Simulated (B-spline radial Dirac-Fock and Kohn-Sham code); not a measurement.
## Bk⁴⁺ 5d5/2: cross section and angular parameters

System: Bk⁴⁺, [Rn] 5f7; threshold 173.9 eV (orbital energy of the model). These are calculated numbers from a B-spline atomic structure program; the model is Dirac-Hartree-Slater photoionisation with a Latter tail; cross sections with all multipoles, angular parameters from the dipole term and its interference with E2.

The run's input, task.json:

```json
{"items": [{
  "Z": 97,
  "q": 4,
  "cfg": [[1, 0, 2], [2, 0, 2], [2, 1, 6], [3, 0, 2], [3, 1, 6], [3, 2, 10], [4, 0, 2], [4, 1, 6], [4, 2, 10], [4, 3, 14], [5, 0, 2], [5, 1, 6], [5, 2, 10], [5, 3, 7], [6, 0, 2], [6, 1, 6]],
  "A": 247,
  "rrms": 5.8153,
  "do": "xps",
  "hv": [80, 85.0, 117.0, 149.0, 150, 235.0, 286.0, 347.0, 400, 439.0, 467.0, 598.0, 771.0, 800, 1000, 1040.0, 1560.0, 3760.0, 4330.0, 5414.7, 6000, 6730.0, 7160.0, 8220.0, 8790.0, 9560.0, 12000, 12400.0, 12600.0]
}]}
```

Run with: `python xray2_run.py task.json out`

For linearly polarised light dσ/dΩ = σ/(4π) [1 + β P₂(cos θ) + (δ + γ cos²θ) sin θ cos φ], with θ from the polarisation vector and φ the angle between the beam and the projection of the electron momentum on the plane normal to the polarisation.

```csv
hν (eV),σ (kb),β,γ,δ
235,267,1.127,-0.105,0.039
286,168,-0.276,0.539,-0.103
347,158,-0.696,0.051,-0.016
400,162,-0.492,-0.099,0.050
439,163,-0.295,-0.083,0.072
467,163,-0.158,-0.046,0.079
598,154,0.336,0.150,0.072
771,131,0.708,0.259,0.044
800,127,0.753,0.264,0.039
1000,101,0.978,0.238,0.019
1040,96.2,1.011,0.226,0.016
1560,54.4,1.259,0.057,0.001
3760,10.1,1.422,0.076,0.026
4330,7.28,1.415,0.168,0.034
5414.7,4.25,1.392,0.361,0.050
6000,3.28,1.376,0.467,0.058
6730,?,?,?,?
7160,2.07,1.343,0.673,0.075
8220,1.42,1.311,0.852,0.091
8790,1.18,1.294,0.943,0.100
9560,0.929,1.271,1.061,0.112
12000,0.478,1.202,1.393,0.150
12400,0.433,1.192,1.442,0.156
12600,0.412,1.186,1.466,0.159
```

Question: Give the values at 6730 eV.

Answer: σ = 2.44 kb, β = 1.356, γ = 0.598, δ = 0.069.
